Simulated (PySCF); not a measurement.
**Dipole moment and polarisability of Ga(TeMe2)H3**

Ga(TeMe2)H3, C2H9GaTe.
Geometry (PBE0-D3(BJ)/def2-SVP, Å), atoms numbered from 1 in this order:
```xyz
13
C2H9GaTe angstrom
Ga     0.5882    0.8497   -1.9679
Te     0.5704    0.7949    0.8116
C      1.0297   -1.2946    0.9549
C     -1.5508    0.5194    0.9549
H      0.4558   -1.8241    0.1834
H      0.7888   -1.6610    1.9605
H      2.1040   -1.4071    0.7599
H     -1.8562   -0.2006    0.1846
H     -1.8154    0.1677    1.9598
H     -2.0217    1.4918    0.7599
H      2.1455    0.7698   -2.2222
H     -0.1531    2.2274   -2.1859
H     -0.2546   -0.4854   -2.1314
```

Level: PBE0/def2-SVPD (PySCF), static field, nuclei fixed, core orbitals frozen in the response. The polarisability tensor in these axes (au):

```
x   101.26  -4.05  -4.25
y    -4.05  98.41  -6.32
z    -4.25  -6.32 114.58
```

**Question.** What are the eigenvalues, a third of the trace, and Δα (Δα² = ½Σ(αi − αj)² over the three pairs)?

**Answer.** Principal values 92.88, 104.13 and 117.25 au; mean 104.75 au = 15.52 Å³ = 17.27 × 10⁻⁴⁰ C²·m²/J; Δα = 21.13 au (20 % of the mean).

**Question.** What is the dipole moment, and where does it point?

**Answer.** (-0.95, -1.39, 4.09) D, 4.42 D in size, pointing from the negative to the positive side. Measured along this direction, the outermost atoms are H11 and H12 at the negative end and H6 and H9 at the positive end.

**Question.** Give the principal axes and the span of the nuclei along them.

**Answer.** Largest value along (-0.18, -0.28, 0.94), where the nuclei span 4.87 Å; middle along (0.82, -0.57, -0.01), 5.04 Å; least along (0.54, 0.77, 0.33), 2.41 Å. The strongest response doesn't lie along the longest of the three spans.

**Question.** Molar refractivity from α?

**Answer.** Lorentz–Lorenz: R = (4π/3)N_A α = 2.5225 cm³/(mol·Å³) × 15.52 Å³ = 39.2 cm³/mol, in the limit of long wavelengths.

**Question.** Sum over states: ᾱ = Σ f/ω², ω in Eh. What share falls to these 15 lowest TDDFT singlets (eV, f)? 4.59, 0.0022; 5.53, 0.0061; 5.60, 0.0013; 5.66, 0.0333; 5.98, 0.2208; 6.18, 0.0124; 6.20, 0.0066; 6.53, 0.0006; 6.55, 0.0023; 6.67, 0.2996; 6.97, 0.0123; 6.98, 0.0323; 7.06, 0.2534; 7.07, 0.0340; 7.11, 0.1359.

**Answer.** They add up to 17.93 au, 17.1 % of the 104.75 au; the largest single term is 4.98 au, from the state at 6.67 eV. Terms in order: 0.08, 0.15, 0.03, 0.77, 4.57, 0.24, 0.13, 0.01, 0.04, 4.98, 0.19, 0.49, 3.76, 0.50, 1.99 au. Higher excitations give the rest. The strengths listed sum to 1.053.

**Question.** In a dilute gas of rigid molecules at 273 K, how does the orientational term μ²/3kT compare with the electronic polarisability?

**Answer.** In Gaussian units μ²/3kT = 172.99 Å³ against 15.52 Å³, a ratio of 11.14; the Debye molar polarisation (4π/3)N_A(α + μ²/3kT) is 475.5 cm³/mol, leaving out the vibrational part.

Isolated species at its PBE0-D3(BJ)/def2-SVP geometry, gas phase. Atoms past krypton carry effective core potentials; spin–orbit coupling is left out. The calculation is non-relativistic apart from the core potentials, for gallium too.

The TDDFT PBE0/def2-SVPD run behind this (13 atoms in its input) took 7.2 min on one thread of Intel Xeon at 2.5 GHz, with a peak memory of 0.93 GiB. The host was shared with other jobs.
